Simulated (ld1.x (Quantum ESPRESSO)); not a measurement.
## Building the TM semilocal potential for Pu (Z = 94) (PBE, scalar-relativistic).

ld1.x (Quantum ESPRESSO) 7.5 was run on this input:

```
&input
   title='Pu', zed=94., rel=1, dft='PBE', iswitch=3,
   config='[Rn] 5f6 6d0 7s2 7p0',
   nld=4, rlderiv=4.00, eminld=-6.0, emaxld=5.0, deld=0.02
 /
 &inputp
   pseudotype=1, tm=.true., lloc=3,
   nlcc=.false.,
   file_pseudopw='Pu.pp', file_wfcaegen='ae.wfc', file_wfcncgen='nc.wfc'
 /
4
6S  1  0   2.00   0.00  2.00  2.00  0.0
6P  2  1   6.00   0.00  2.50  2.50  0.0
6D  3  2   0.00   0.00  3.70  3.70  0.0
5F  4  3   6.00   0.00  1.40  1.40  0.0
 &test
   configts(1)='5f6 6s2 6p6 6d0 7s2 7p0'
 /
```

Command:

```bash
ld1.x < Pu.in > Pu.out
```

The program printed (shortened: banner, matrices, multipoles, cross overlaps and the repeated all-electron block are left out):

```
[... start of the log left out ...]
     Computing logarithmic derivative in   4.00673
     Computing the partial wave expansion
     R is outside the sphere for l=    0 j= 0.00
     R is outside the sphere for l=    1 j= 0.00
     R is outside the sphere for l=    2 j= 0.00
       no projector for channel:   3

     ---------------------- Testing the pseudopotential ----------------------

     Pu
     scalar relativistic calculation

     atomic number is 94.00   valence charge is 16.00
     dft =PBE   lsd =0 sic =0 latt =0  beta=0.20 tr2=1.0E-14
     mesh =1293 r(mesh) = 100.15362 xmin = -7.00 dx = 0.01250

     n l     nl             e AE (Ry)        e PS (Ry)    De AE-PS (Ry)
     4 3     5F   1( 6.00)       -0.14494       -0.00000       -0.14494  !
     1 0     6S   1( 2.00)       -3.60249       -0.03949       -3.56300  !
     2 1     6P   1( 6.00)       -1.64495       -0.00000       -1.64495  !
     3 2     6D   1( 0.00)       -0.09671       -0.09671        0.00000
     2 0     7S   1( 2.00)       -0.28310       -0.00000       -0.28310  !
     3 1     7P   1( 0.00)       -0.07073       -0.07594        0.00521  !

     eps = 1.0E+01  iter =201

     Etot =  -59142.105551 Ry,  -29571.052776 Ha, -804669.338780 eV
     Etotps =   -36.429554 Ry,     -18.214777 Ha,    -495.649333 eV

     Ekin =      73.568914 Ry,      36.784457 Ha,    1000.956064 eV
     Encl =    -154.220430 Ry,     -77.110215 Ha,   -2098.275847 eV
     Ehrt =      38.318875 Ry,      19.159437 Ha,     521.354850 eV
     Ecxc =      -6.908547 Ry,      -3.454273 Ha,     -93.995566 eV
     Epseu=      12.811634 Ry,       6.405817 Ha,     174.311166 eV

     ---------------------- End of pseudopotential test ----------------------
```

The run took about 1.7 s on one core of a shared server CPU.
